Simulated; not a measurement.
# Nudged elastic band run: ClF3H2NTi

The input (input.yaml):

```yaml
crystal:
  periodic: [false, false, false]
  atoms:
    - { symbol: Ti, position_ang: [-0.154804, -0.003265, -0.151431] }
    - { symbol: F, position_ang: [-0.652769, -0.022523, 1.569092] }
    - { symbol: "N", position_ang: [1.695922, -0.003189, -0.26167] }
    - { symbol: H, position_ang: [2.278702, -0.847927, -0.214414] }
    - { symbol: H, position_ang: [2.279902, 0.83901, -0.188625] }
    - { symbol: F, position_ang: [-0.740833, 1.480664, -0.87151] }
    - { symbol: F, position_ang: [-0.741846, -1.470296, -0.904466] }
    - { symbol: Cl, position_ang: [1.139125, 0.027526, 3.353321] }
magnetization:
  spin_polarized: true
  initial_magnetization: 1
basis:
  gaussian: { orbitals: def2-SVP }
hamiltonian:
  xc: pbe
neb:
  order_check: false
  images: 9
  f_tol: 0.05
  max_iterations: 60
  final_atoms:
    - { symbol: Ti, position_ang: [-0.03863885, 0.00388233, 0.82111699] }
    - { symbol: F, position_ang: [1.33358764, -0.01842954, 1.93158404] }
    - { symbol: "N", position_ang: [1.7483551, -0.00593174, -0.6445929] }
    - { symbol: H, position_ang: [2.24155003, -0.84610193, -1.00108218] }
    - { symbol: H, position_ang: [2.2598653, 0.82790423, -0.98997538] }
    - { symbol: F, position_ang: [-0.34612915, 1.51826154, -0.02239563] }
    - { symbol: F, position_ang: [-0.37898261, -1.49214576, -0.04228945] }
    - { symbol: Cl, position_ang: [-1.71620846, 0.01256088, 2.27793151] }
  initial_path:
    images:
      - { positions_ang: [[-0.154804, -0.003265, -0.151431], [-0.652769, -0.022523, 1.569092], [1.695922, -0.003189, -0.26167], [2.278702, -0.847927, -0.214414], [2.279902, 0.83901, -0.188625], [-0.740833, 1.480664, -0.87151], [-0.741846, -1.470296, -0.904466], [1.139125, 0.027526, 3.353321]] }
      - { positions_ang: [[-0.12145213, -0.00231523, -0.12611923], [-0.53619072, -0.01783456, 1.66597708], [1.75274476, -0.00307275, -0.33611902], [2.31955119, -0.8626723, -0.3305719], [2.32184791, 0.85407461, -0.308087], [-0.75707238, 1.48389992, -0.83064296], [-0.75919074, -1.47418661, -0.85722153], [0.88316109, 0.02210692, 3.45308155]] }
      - { positions_ang: [[-0.08810026, -0.00136546, -0.10080745], [-0.41961243, -0.01314611, 1.76286216], [1.80956753, -0.00295649, -0.41056804], [2.36040039, -0.87741761, -0.4467298], [2.36379382, 0.86913922, -0.42754899], [-0.77331175, 1.48713584, -0.78977592], [-0.77653548, -1.47807722, -0.80997706], [0.62719718, 0.01668783, 3.55284209]] }
      - { positions_ang: [[-0.05474839, -0.00041569, -0.07549568], [-0.30303415, -0.00845767, 1.85974724], [1.86639029, -0.00284024, -0.48501705], [2.40124958, -0.89216291, -0.5628877], [2.40573973, 0.88420383, -0.54701099], [-0.78955113, 1.49037176, -0.74890887], [-0.79388022, -1.48196783, -0.76273259], [0.37123328, 0.01126875, 3.65260264]] }
      - { positions_ang: [[-0.02139651, 0.00053408, -0.0501839], [-0.18645586, -0.00376923, 1.95663232], [1.92321305, -0.00272399, -0.55946607], [2.44209878, -0.90690821, -0.6790456], [2.44768565, 0.89926844, -0.66647298], [-0.80579051, 1.49360768, -0.70804183], [-0.81122496, -1.48585844, -0.71548812], [0.11526937, 0.00584967, 3.75236318]] }
      - { positions_ang: [[0.01195536, 0.00148385, -0.02487213], [-0.06987758, 0.00091921, 2.0535174], [1.98003582, -0.00260774, -0.63391509], [2.48294797, -0.92165351, -0.7952035], [2.48963156, 0.91433305, -0.78593498], [-0.82202989, 1.4968436, -0.66717479], [-0.8285697, -1.48974905, -0.66824365], [-0.14069454, 0.00043059, 3.85212373]] }
      - { positions_ang: [[0.00183652, 0.00196355, 0.14432569], [0.21081547, -0.00295054, 2.02913073], [1.93369967, -0.00327254, -0.63605065], [2.43466839, -0.9065432, -0.83637924], [2.44367831, 0.89704729, -0.82674306], [-0.72684974, 1.50112719, -0.53821896], [-0.73865228, -1.49022839, -0.54305281], [-0.45579732, 0.00285664, 3.53728529]] }
      - { positions_ang: [[-0.00828233, 0.00244324, 0.31352352], [0.49150851, -0.00682029, 2.00474406], [1.88736353, -0.00393734, -0.63818621], [2.3863888, -0.89143288, -0.87755497], [2.39772505, 0.87976152, -0.86755114], [-0.63166959, 1.50541077, -0.40926312], [-0.64873487, -1.49070774, -0.41786197], [-0.77090011, 0.0052827, 3.22244684]] }
      - { positions_ang: [[-0.01840117, 0.00292294, 0.48272134], [0.77220155, -0.01069004, 1.98035738], [1.84102739, -0.00460214, -0.64032177], [2.33810921, -0.87632256, -0.91873071], [2.3517718, 0.86247576, -0.90835922], [-0.53648945, 1.50969436, -0.28030729], [-0.55881745, -1.49118708, -0.29267113], [-1.08600289, 0.00770876, 2.9076084]] }
      - { positions_ang: [[-0.02852001, 0.00340263, 0.65191916], [1.05289459, -0.01455979, 1.95597071], [1.79469125, -0.00526694, -0.64245734], [2.28982962, -0.86121225, -0.95990644], [2.30581855, 0.84518999, -0.9491673], [-0.4413093, 1.51397795, -0.15135146], [-0.46890003, -1.49166642, -0.16748029], [-1.40110568, 0.01013482, 2.59276995]] }
      - { positions_ang: [[-0.03863885, 0.00388233, 0.82111699], [1.33358764, -0.01842954, 1.93158404], [1.7483551, -0.00593174, -0.6445929], [2.24155003, -0.84610193, -1.00108218], [2.2598653, 0.82790423, -0.98997538], [-0.34612915, 1.51826154, -0.02239563], [-0.37898261, -1.49214576, -0.04228945], [-1.71620846, 0.01256088, 2.27793151]] }
```

Run as:

```bash
$ dft run input.yaml --threads 4 --pin off --max-ram 5120MiB --backend cpu --events-out ev --progress --plain --runs-dir out
```

Output, in part (warnings, iteration lines, the closing report on the highest movable image, with atoms numbered from 0):

```
NEB end point (image 0): max|allowed force component| = 2.766e-2 eV/Å (the criterion of neb.relax_end_points is 1.000e-2)
NEB end point (image 10): max|allowed force component| = 1.582e-2 eV/Å (the criterion of neb.relax_end_points is 1.000e-2)
NEB iter   1: max|band force component| = 8.219e0 eV/Å  barrier→ = 3.1809 eV  barrier← = 4.0817 eV  Δτ_max = 0.2000 Å  (1688 SCF iters)
NEB iter   2: max|band force component| = 5.963e0 eV/Å  barrier→ = 1.5950 eV  barrier← = 2.4958 eV  Δτ_max = 0.1969 Å  (388 SCF iters)
NEB iter   3: max|band force component| = 3.519e0 eV/Å  barrier→ = 0.6978 eV  barrier← = 1.5986 eV  Δτ_max = 0.2000 Å  (383 SCF iters)
NEB iter   4: max|band force component| = 2.291e0 eV/Å  barrier→ = 0.3661 eV  barrier← = 1.2669 eV  Δτ_max = 0.1979 Å  (378 SCF iters)
NEB iter   5: max|band force component| = 9.492e-1 eV/Å  barrier→ = 0.1484 eV  barrier← = 1.0492 eV  Δτ_max = 0.1199 Å  (372 SCF iters)
NEB iter   6: max|band force component| = 4.265e-1 eV/Å  barrier→ = 0.0718 eV  barrier← = 0.9726 eV  CI = image 5  Δτ_max = 0.1108 Å  (364 SCF iters)
NEB iter   7: max|band force component| = 3.040e-1 eV/Å  barrier→ = 0.0574 eV  barrier← = 0.9582 eV  CI = image 4  Δτ_max = 0.1990 Å  (377 SCF iters)
NEB iter   8: max|band force component| = 1.214e0 eV/Å  barrier→ = 0.0877 eV  barrier← = 0.9885 eV  CI = image 6  Δτ_max = 0.1006 Å  (381 SCF iters)
NEB iter   9: max|band force component| = 1.093e0 eV/Å  barrier→ = 0.0553 eV  barrier← = 0.9561 eV  CI = image 4  Δτ_max = 0.1168 Å  (382 SCF iters)
NEB iter  10: max|band force component| = 2.657e-1 eV/Å  barrier→ = 0.0553 eV  barrier← = 0.9561 eV  CI = image 4  Δτ_max = 0.0207 Å  (363 SCF iters)
NEB iter  11: max|band force component| = 3.956e-2 eV/Å  barrier→ = 0.0553 eV  barrier← = 0.9561 eV  CI = image 4  Δτ_max = 0.0000 Å  (1491 SCF iters)
Total energy: -45281.77534052 eV, -1664.0745506742 hartree
Atom 0 at     0.102216    -0.001484    -0.035697 Å, force    -0.000288     0.000482    -0.000890 eV/Å
Atom 1 at     0.135305    -0.013372     1.742601 Å, force     0.000148    -0.001110     0.000674 eV/Å
Atom 2 at     1.837313    -0.002316    -0.702945 Å, force    -0.002058     0.000084     0.000323 eV/Å
Atom 3 at     2.390460    -0.847035    -0.889091 Å, force     0.001073     0.000053    -0.000303 eV/Å
Atom 4 at     2.394541     0.841475    -0.880939 Å, force     0.001040     0.000009    -0.000180 eV/Å
Atom 5 at    -0.671354     1.476959    -0.564327 Å, force     0.000137     0.000424     0.000450 eV/Å
Atom 6 at    -0.679755    -1.468907    -0.582494 Å, force     0.000086    -0.000547     0.000122 eV/Å
Atom 7 at    -0.405326     0.014680     4.243187 Å, force    -0.000137     0.000604    -0.000197 eV/Å
Dipole moment:     0.559527    -0.000641    -0.482438 e Å
```

It converged. A vibrational analysis at the climbing image gives no mode beyond 40i cm⁻¹: the surface is too flat there to confirm a saddle point.

Final band (atoms are numbered from 1 in the order of the input):

| image | path coordinate (Å) | energy (eV) | Ti1–Cl8 (Å) |
| --- | --- | --- | --- |
| 0 | 0.00 | 0.000 | 3.74 |
| 1 | 0.60 | 0.008 | 3.98 |
| 2 | 1.19 | 0.024 | 4.20 |
| 3 | 1.79 | 0.044 | 4.32 |
| 4 | 2.39 | 0.055 | 4.31 |
| 5 | 2.93 | 0.042 | 4.13 |
| 6 | 3.47 | 0.005 | 3.83 |
| 7 | 4.01 | -0.052 | 3.44 |
| 8 | 4.56 | -0.149 | 2.94 |
| 9 | 5.10 | -0.558 | 2.36 |
| 10 | 5.64 | -0.901 | 2.22 |

Time of the run: 4.7 min on 4 threads of Arm Neoverse V2, on a shared host, peak memory 0.29 GiB.
